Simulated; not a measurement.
Abridged output of a molecular run:

```
Functional definition: HF
  name "HF"
  cite "Fock, Z. Phys. 61, 126 (1930) doi:10.1007/BF01340294"
  parent pbe
  exchange = exact_x
  correlation = 0
889 factors; integrals over basis functions are off by at most 1.3e-3 eV
mean field evaluation 1: about -11219.5139 eV, gradient 4.9e1 eV
mean field evaluation 2: about -11219.5195 eV, gradient 4.9e1 eV
mean field evaluation 4: about -11224.3385 eV, gradient 3.0e0 eV
mean field evaluation 8: about -11224.3721 eV, gradient 2.4e-4 eV
mean field -11224.37208036 eV, -412.4880658006 hartree, gradient 2.7e-6 eV, S^2 0.000000; 0 other end points of the search recorded, 0 dependent functions left out
8 core orbitals not correlated: weight in the atoms' cores, before any rotation towards them, 1.000 or more for the frozen orbitals, at most 0.000 for the correlated occupied ones
reference -11224.37208036 eV, -412.4880658006 hartree; 12, 12 occupied and 70, 70 virtual orbitals, 889 factors
second order -15.49677663 eV of doubles, -0.00000000 eV of singles
cycle   1  -16.05346344 eV  change   -5.6e-1 eV  update   8.3e-2
cycle   2  -16.40466019 eV  change   -3.5e-1 eV  update   2.5e-2
cycle   3  -16.49968318 eV  change   -9.5e-2 eV  update   1.3e-2
cycle   4  -16.49779164 eV  change    1.9e-3 eV  update   3.3e-3
cycle   5  -16.49608017 eV  change    1.7e-3 eV  update   1.3e-3
cycle   6  -16.49605136 eV  change    2.9e-5 eV  update   4.3e-4
cycle   7  -16.49587412 eV  change    1.8e-4 eV  update   1.2e-4
cycle   8  -16.49585200 eV  change    2.2e-5 eV  update   4.0e-5
cycle   9  -16.49585310 eV  change   -1.1e-6 eV  update   1.5e-5
perturbative correction -0.37990380 eV, -0.0139612071 hartree
Total energy: -11241.24783726 eV, -413.1082384278 hartree
```

Its atoms:

Z-matrix (Å, degrees):
```
C
Al 1 1.940
H 1 1.094 2 111.0
H 1 1.094 2 110.9 3 -118.4
H 1 1.093 2 112.4 3 120.9
N 2 1.771 1 121.8 3 -125.2
O 2 1.701 1 118.1 3 54.9
H 6 1.007 2 123.8 1 0.2
H 6 1.007 2 126.3 1 -179.7
H 7 0.954 2 124.7 1 179.5
```

Q: Which basis set was used?
A. def2-TZVPP
B. def2-SVP
C. def2-TZVPPD
D. def2-QZVPP

A: B. It gives 90 functions.

Q: Write the keys of the input that set method, charge and spin (a neutral closed shell needs none for the last two).

A: 
```yaml
correlation: {method: ccsd_t}
```

Wall-clock times of runs on this molecule (10 atoms): CCSD(T)/def2-SVP single point, 3.6 s; CCSD(T)/def2-TZVPP single point, 60 s. They ran on 2 threads (processor not recorded). The program was a development build.
